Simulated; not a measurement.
Reactions of `CO[SiH2][S][GeH3]`.

Calculated with an electronic-structure code (gas phase, PBE0-D4/def2-TZVP geometries, no zero-point term in ΔE). CCSD(T)/CBS is the MP2 limit (def2-TZVPP, def2-QZVPP) plus CCSD(T) − MP2 in def2-TZVPP, frozen cores. This one scheme is used for every species. DFT in def2-TZVPP. No spin–orbit coupling; open shells (•) take unrestricted orbitals. For Ge, Se outer-core shells are correlated without core-valence functions, which leaves a few kJ/mol of doubt a bond. Scalar relativity is left out up to krypton. One conformer a species, not always the lowest.

```tsv
reaction	PBE-D4 (eV)
`CO[SiH2][S][GeH3]` + `O[SiH](O)F` → `CO[SiH2]O[SiH](O)F` + `[SH][GeH3]`	-0.47
`CO[SiH2][S][GeH3]` + `N[SiH](O)O` → `O[SiH](O)[NH][GeH3]` + `CO[SiH2]S`	0.52
`CO[SiH2][S][GeH3]` + SiH₄ → `[SiH3][SiH2][S][GeH3]` + CH₃OH	0.78
`CO[SiH2][S][GeH3]` + H₂ → `[SiH3][S][GeH3]` + CH₃OH	0.76
`CO[SiH2][S][GeH3]` → `C[O]`• + `[SiH2][S][GeH3]`•	4.65
`CO[SiH2][S][GeH3]` + `O[SiH3]` → `CO[SiH2]O[SiH3]` + `[SH][GeH3]`	-0.45
`CO[SiH2][S][GeH3]` + `C=C` → `C=C[SiH2][S][GeH3]` + CH₃OH	0.83
`CO[SiH2][S][GeH3]` → `[CH2]` (triplet) + `O[SiH2][S][GeH3]`	4.02
`CO[SiH2][S][GeH3]` + `C=C(N)O` → `C=C(N)[O][GeH3]` + `CO[SiH2]S`	0.40
`CO[SiH2][S][GeH3]` + `NC[SeH]` → `CNC[SeH]` + `O[SiH2][S][GeH3]`	-0.30
```

(1) Give the CCSD(T)/CBS values in the same order. (An estimate is asked.)

Largest T1 diagnostic: 0.019, for `C[O]`•.

Results:

(1) The program gave: -0.61, 0.45, 1.00, 0.83, 5.14, -0.59, 0.94, 3.93, 0.33, -0.31 eV.

Wall-clock times of runs on species here (2 to 14 atoms): PBE-D4/def2-TZVPP single point (24 runs), 0.1 to 4 s each on 2 to 4 threads, plus one NVIDIA H100 GPU for 4 of the runs; PBE0-D4/def2-TZVP vibrational analysis (17 runs), 0.15 s to 3.3 min each on 2 to 4 threads, plus one NVIDIA H100 GPU for 2 of the runs. They ran on various AMD EPYC, Arm Neoverse and Intel Xeon processors (where recorded). Some hosts and some GPUs were shared, so the times are rough. The program was a development build.
